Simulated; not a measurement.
Trial structure: Al(Me)(OSiH3) (intended: SMILES [CH3][Al][O][SiH3]), every atom displaced at random, sigma 0.40 A.

```xyz
10

Al    -0.0978     0.1416     1.6634
C     -1.3588     1.3641     0.9777
H     -1.2558     0.6594     3.0968
H     -2.8381     1.1653     0.9504
H     -1.4733     1.6839     2.0385
O      0.8692    -0.9081    -0.4996
Si     0.7941    -0.8986    -2.3638
H      0.6062    -1.9192    -1.9989
H      3.0217    -1.8467    -2.0522
H      1.7325     0.5581    -1.8124
```
Charge 0, spin multiplicity 2.

The numbers are results of PBE/def2-TZVP, unrestricted, not measurements.

After 61 energy evaluations the energy has fallen by 365.8 kcal/mol and it rearranges, SMILES [CH2][AlH][O][SiH3]. Against the start: Newly counted as bonds: Al1–H3 (1.91 → 1.59 Å), Al1–O6 (2.59 → 1.70 Å), C2–H4 (1.49 → 1.10 Å), Si7–H9 (2.44 → 1.50 Å), Si7–H10 (1.82 → 1.50 Å). The end point (Cs): minimum.

Final geometry:
```xyz
10

Al    -0.2421     0.2168     1.2048
C     -1.7987     1.3510     1.2597
H      0.5190    -0.2875     2.5051
H     -2.3350     1.7074     0.3730
H     -2.2488     1.7150     2.1907
O      0.3409    -0.2650    -0.3221
Si     1.2325    -0.9492    -1.5158
H      0.3708    -1.8593    -2.3344
H      2.3707    -1.7460    -0.9545
H      1.7905     0.1165    -2.4067
```

Another start of this set ends 21.2 kcal/mol lower at this level (the intended structure, SMILES [CH3][Al][O][SiH3]; Cs). At the end point <S²> = 0.75. Bonds are judged by distance (1.2 times the sum of covalent radii, 1.32 for bridging hydrogen, 1.5 where pieces are held stiffly; atoms across a flat four-ring of two O, N, S or halogen bridges, and doubly bridged s-block atoms, are not joined).
